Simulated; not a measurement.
Reactions of `BC(F)CO`.

Isolated molecules relaxed with PBE0-D4/def2-TZVP; ΔE leaves out vibrations. CCSD(T)/CBS is the MP2 limit (def2-TZVPP, def2-QZVPP) plus CCSD(T) − MP2 in def2-TZVPP, frozen cores. This one scheme is used for every species. DFT in def2-TZVPP. Each species was taken in one conformer, which may not be the lowest. Close contacts that the SMILES don't draw, and that count in the energies: O···B 1.75 Å in `BC(F)CO`; O···B 1.68 Å in `BC(O)CO`; O···B 1.70 Å in `BC(O)CF`; O···B 1.68 Å in `BCO`.

| reaction | B2PLYP (eV) | CCSD/CBS(def2) (eV) | ωB97X-V (eV) |
| --- | --- | --- | --- |
| `BC(F)CO` + H₂O → `BC(O)CO` + H–F | -0.02 | -0.03 | 0.03 |
| `BC(F)CO` + `O=CO` → `BC(F)OC=O` + CH₃OH | 0.53 | 0.55 | 0.59 |
| `BC(F)CO` + `C#CO` → `BC(F)OC#C` + CH₃OH | 0.51 | 0.55 | 0.59 |
| `BC(F)CO` → `BC(O)CF` | 0.08 | 0.10 | 0.13 |
| `BC(F)CO` → `BC(F)OC` | 0.29 | 0.33 | 0.35 |
| `BC(F)CO` → `CBC(O)F` | -0.69 | -0.66 | -0.60 |
| `BC(F)CO` + `C#N` → `N#CC(F)CO` + BH₃ | 0.27 | 0.29 | 0.32 |
| `BC(F)CO` → `[CH]F` + `BCO` | 3.94 | 3.97 | 4.08 |

Question: Give the CCSD(T)/CBS values in the same order. (Estimate.)

Answer: Computed: -0.06, 0.59, 0.59, 0.09, 0.38, -0.62, 0.34, 3.98 eV.

Largest T1 diagnostic: 0.018, for `[CH]F`.

Wall-clock times of runs on species here (2 to 12 atoms): PBE0-D4/def2-TZVPP single point (17 runs), 0.15 to 2.5 s each; PBE0-D4/def2-TZVP vibrational analysis (13 runs), 0.8 s to 2.1 min each. They ran on 2 to 4 threads of various AMD EPYC, Arm Neoverse and Intel Xeon processors (where recorded). Some hosts were shared, and the program was a development build.
